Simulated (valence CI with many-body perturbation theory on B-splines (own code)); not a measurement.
# Hyperfine factors and g values of Lv LXXVIII

Calculated by relativistic CI+MBPT: three valence electrons over a frozen Dirac-Fock core [Kr], radial functions for each j: 9 s, 9 p, 10 d, 8 f, 5 g, 3 h, 1 i, with the one-electron correlation potential Σ1 (screened to all orders), the two-electron term Σ2, the three-electron term Σ3, Breit, model QED; selected single and double excitations, second order for the rest (own B-spline code, finite nucleus).

The last digits are not significant, and no measured levels were compared; by estimate large intervals hold to a few tenths of a per cent, small ones and those within an open d or f shell to about a per cent. The list stops below the first excitations out of the core. Only levels of the ground parity were solved; by the run's estimate the other parity begins above the list, which can be wrong where configurations are misplaced. The start configuration was taken from a lighter ion of the sequence.

A/g_I is the dipole constant over the nuclear g factor μ/I (μ in nuclear magnetons, uniformly magnetised nucleus), B/Q the quadrupole constant per barn. Both hold the static response of the core; the bare values leave it out. Large factors of s and p1/2 electrons are usually good to 5 to 10 %; those of open d and f shells near neutrality can be off by tens of per cent, and small factors of p3/2, d and f electrons come from cancelling terms and can be off by a factor of two or in sign, in half-filled shells by more. B is blank for J = 1/2, where it vanishes, and for nearly pure S terms. Energies count from the lowest level.

Levels are named by their leading jj configuration (3d3/2^4 stands for four electrons in 3d with j = 3/2), which in mixed levels can hold well under half, so a name can repeat and another be missing. Letters in brackets count levels of one name in rising energy.

| Level | E (cm⁻¹) | g | A/g_I (MHz) | A/g_I bare | B/Q (MHz/b) | B/Q bare |
| --- | --- | --- | --- | --- | --- | --- |
| (4d3/2^3) J=3/2 | 0 | 0.766 | 180000 | 181000 | -155000 | -150000 |
| (4d3/2^2 4d5/2) J=5/2 [a] | 1486100 | 1.059 | 95800 | 98800 | -88300 | -86200 |
| (4d3/2^2 4d5/2) J=3/2 | 1517100 | 1.139 | 74300 | 78300 | -14200 | -13500 |
| (4d3/2^2 4d5/2) J=9/2 | 1544900 | 1.013 | 112000 | 115000 | 142000 | 135000 |
| (4d3/2^2 4d5/2) J=7/2 | 1550800 | 1.022 | 108000 | 111000 | 62600 | 59300 |
| (4d3/2^2 4d5/2) J=1/2 | 1551000 | 1.747 | -104000 | -94200 |  |  |
| (4d3/2^2 4d5/2) J=5/2 [b] | 1698300 | 1.182 | 62300 | 66800 | 243000 | 233000 |

Cost: the run behind this needed 50 s (wall time) on one thread of Arm Neoverse V1. The host was shared, so the time is rough.
